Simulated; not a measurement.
Spin states of NbN, started linear. Each multiplicity (1, 3, 5) was relaxed separately from this start (or a copy with other small noise):

```xyz
2

Nb    -0.0071    -0.0148    -1.1571
N      0.0071     0.0148     1.1571
```

Charge 0. Energies are electronic, without zero-point terms. Only these multiplicities were tried. The multiplicity alone is fixed; the spatial state is the one that the search reached.

Results with r2SCAN/def2-TZVP with def2 ECPs (unrestricted):

```json
[
 {"state": "broken-symmetry M_S = 0 state", "ΔE (kcal/mol)": "7.8", "<S²>": "1.00", "point group": "C∞v", "bonding": "same bonds", "Hessian": "minimum"},
 {"state": "triplet", "ΔE (kcal/mol)": "0.0", "<S²>": "2.04", "point group": "C∞v", "bonding": "same bonds", "Hessian": "minimum"},
 {"state": "quintet", "ΔE (kcal/mol)": "46.5", "<S²>": "6.03", "point group": "C∞v", "bonding": "same bonds", "Hessian": "minimum"}
]
```

- broken-symmetry M_S = 0 state: Bonds (Å): Nb1–N2 1.659.
- triplet: Bonds (Å): Nb1–N2 1.660.
- quintet: Bond lengths (Å): Nb1–N2 1.813.

Spin–orbit coupling is left out, which matters for heavy atoms.
broken-symmetry M_S = 0 state: With <S²> = 1.00, this M_S = 0 solution mixes singlet and triplet and is not a pure singlet.
